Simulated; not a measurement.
Results at the PBE0-D4/def2-TZVP geometry: HOMO energy (PBE0/def2-TZVPP) -8.37 eV; LUMO energy (ωB97M-V/def2-TZVPP) 0.91 eV; HOMO–LUMO gap (PBE0/def2-TZVPP) 7.47 eV.

Each molecule was computed in one conformer, which needn't be the lowest.

(1) Which molecule gave them?
A. `O=C(F)F`
B. `CC[P+](CC)(CC)[In-]([F])([F])[F]`
C. `CC(=O)F`
D. `F[P+](F)(F)[Au-][N]([SiH3])[SiH3]`

## Answers

(1) B. The others give `F[P+](F)(F)[Au-][N]([SiH3])[SiH3]`: -6.90, -0.04, 5.21; `O=C(F)F`: -10.36, 2.12, 9.98; `CC(=O)F`: -8.99, 2.00, 8.62.

Wall times of runs on species here: PBE0-D4/def2-TZVP vibrational analysis (3 runs), 4.3 s to 2 min each. They ran on 4 threads of various AMD EPYC and Intel Xeon processors, plus one NVIDIA H100 GPU for one of the runs. Shared hosts and GPUs; development build.
